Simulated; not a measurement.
Compare A (`C1OC[Se]1`) with its isomer B (`[SeH]C1CO1`).

Program: an electronic-structure code. Geometries: PBE0-D4/def2-TZVP. ΔE: electronic, gas phase. CCSD(T)/CBS adds triple-zeta CCSD(T) − MP2 to the extrapolated MP2 energy (def2 sets, frozen cores). DFT in def2-TZVPP. B3LYP here is the variant with VWN-RPA as its local correlation; programs differ in this. For Se outer-core shells are correlated without core-valence functions, which leaves a few kJ/mol of doubt a bond. Scalar relativity is left out up to krypton. Each species was taken in one conformer, which may not be the lowest.

**Question.** Which is lower in electronic energy at CCSD(T)/CBS, and by how much? (An estimate is asked.)

**Answer.** The calculation gave: A, by 4.3 kcal/mol.

**Question.** Give E(B) − E(A) in kcal/mol with B3LYP-D4, ωB97M-V, B2PLYP, HF/def2-TZVPP, CCSD/def2-TZVPP, MP2/def2-TZVPP, B3LYP. (Estimate.)

**Answer.** The calculation gave: B3LYP-D4 3.4, ωB97M-V 3.3, B2PLYP 3.3, HF/def2-TZVPP 4.2, CCSD/def2-TZVPP 4.0, MP2/def2-TZVPP 3.3, B3LYP 3.0. None reverses the order clearly.

**Question.** Does the order hold for the free energy at 298.15 K (harmonic terms from PBE0-D4)? (Best estimate.)

**Answer.** The calculation gave: Yes: G(B) − G(A) = +1.6 kcal/mol, for one conformer each. Modes under 60 cm⁻¹, often nearly free rotors, make the harmonic entropy too high.

Largest T1 diagnostic: 0.011.

From PBE to PBE0 (25 % exact exchange), in def2-TZVPP and without D4, E(B) − E(A) moves by +1.1 kcal/mol. Leaving LDA and LC-ωPBE aside and taking each functional with its dispersion term where it has one, the values, not all of them listed here, spread over 4.0 kcal/mol, from B97M-V to BHLYP-D4.

Wall-clock times of runs on species here (8 atoms): LC-wPBE/def2-TZVPP single point (2 runs), 1.4 to 3.4 s each; BHLYP-D4/def2-TZVPP single point (2 runs), 1.6 to 4.3 s each; B3LYP-D4/def2-TZVPP single point (2 runs), 2.3 to 6.5 s each; wB97M-V/def2-TZVPP single point (2 runs), 5.5 to 15 s each; PBE0-D4/def2-TZVP relaxation (2 runs), 16 to 27 s each; PBE0-D4/def2-TZVP vibrational analysis (2 runs), 60 to 85 s each. They ran on 2 threads of AMD EPYC 9R45 or Arm Neoverse V2. The hosts were shared, and the program was a development build.
